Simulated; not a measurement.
The numbers below are computed, except where a source is named.
Question: The mean radii <r> (bohr) of the occupied orbitals of an atom or ion are listed with their occupations. Level of theory: scalar-relativistic Kohn-Sham, BLYP, spin-polarised, spherical densities, finite nucleus; Fermi nuclear charge, rms radius of each element as measured or else 0.836 A^(1/3) + 0.57 fm (a radial shooting solver on a logarithmic mesh with Libxc functionals).

| orbital | occ. | <r> |
|---|---|---|
| 1s up | 1 | 0.01239 |
| 1s down | 1 | 0.01239 |
| 2s up | 1 | 0.05150 |
| 2s down | 1 | 0.05149 |
| 2p up | 3 | 0.04869 |
| 2p down | 3 | 0.04868 |
| 3s up | 1 | 0.1260 |
| 3s down | 1 | 0.1260 |
| 3p up | 2 | 0.1286 |

Name the element and its charge. Open shells, if any, are filled with parallel spins first.

Answer: Z = 98, californium, charge +84: Cf84+ in [Ne] 3s2 3p2. The 1s radius gives Z: for a bare nucleus <r> = (2 gamma + 1)/(2Z) with gamma = sqrt(1 - (Z/c)^2), 0.01223 bohr for Z = 98, and screening makes it slightly larger (0.01239 here). The occupations add up to 14, and the charge is Z minus that.

Cost: the run behind this took 0.15 s (wall time) on one thread (processor not recorded).
